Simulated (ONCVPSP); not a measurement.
## Cf (Z = 98), ONCV: configuration errors across variants

- Element: californium
- Generator: ONCVPSP 4.0.1
- Type: optimised norm-conserving Vanderbilt (ONCV)
- Functional: PBEsol
- Relativity: scalar-relativistic
- Frozen core: [Rn]
- Valence charge: 12
- Reference configuration: 5f10 7s2
- Partial waves: 7s: rc 3.55 bohr, ncon 3, nbas 7, qcut 1.4 1/bohr, 2 projectors, debl 2.1 Ha; p scattering state at 0.17 Ha: rc 3.70 bohr, ncon 3, nbas 6, qcut 2.4 1/bohr, 2 projectors, debl 0.7 Ha; d scattering state at 0.11 Ha: rc 3.80 bohr, ncon 3, nbas 7, qcut 2.4 1/bohr, 1 projector; 5f: rc 1.40 bohr, ncon 4, nbas 8, qcut 12.5 1/bohr, 2 projectors, debl 2.3 Ha
- Local potential: polynomial inside 1.00 bohr (lpopt 5, dvloc0 2 Ha)
- Core correction: Teter function, fcfact 2.75, rcfact 1.3

In the p channel the program set the typed energies aside and used 0.050, 0.750 Ha. In the d channel the program set the typed energies aside and used -0.029 Ha.

All-electron excitation energies from the reference (eV): (1) 5f10 7s1 6.616; (2) 5f10 7s0 18.858; (3) 5f9 7s0 44.376; (4) 5f10 6d1 7s1 3.220.

2 further variants failed, have other tests or too few solved ones, and are left out.

A true bound ghost makes a file unfit for plane-wave use even where its test errors are small: the radial tests pick states by their node count and pass the ghost by.

Errors AE − PS in meV (a dash: test not solved or not reliable):

| change | (1) | (2) | (3) | (4) | bound ghosts | GHOST(+) flags above zero |
| --- | --- | --- | --- | --- | --- | --- |
| base | -20 | -77 | -1037 | +24 | s, p, d | d |
| p: ncon 5, nbas 8 | -20 | -77 | -1037 | +24 | s, p, d | p, d |
| p: qcut 1.7 | -20 | -77 | -1037 | +24 | s, p, d | d |
| s: nbas 6 | -18 | -60 | -980 | +22 | s, p, d | d |
| p: qcut 3.6 | -20 | -77 | -1037 | +24 | s, p, d | d |
| core correction Teter function, fcfact 3.2, rcfact 1.3 | -22 | -100 | -1080 | +23 | s, p, d | d |
| d: rc 5 | -20 | -77 | -1037 | +14 | s, p, d | d |

(1) Give the same row for: local potential polynomial inside 1.20 bohr (lpopt 5, dvloc0 3 Ha).

## Answers

(1) -17, -76, -1037, –; bound ghosts: s, p; GHOST(+) flags above zero: s, p.

Time and hardware: 8 timed runs behind this needed 6 to 6.6 s of wall time each (median 6.3 s), on one thread (processor not recorded).
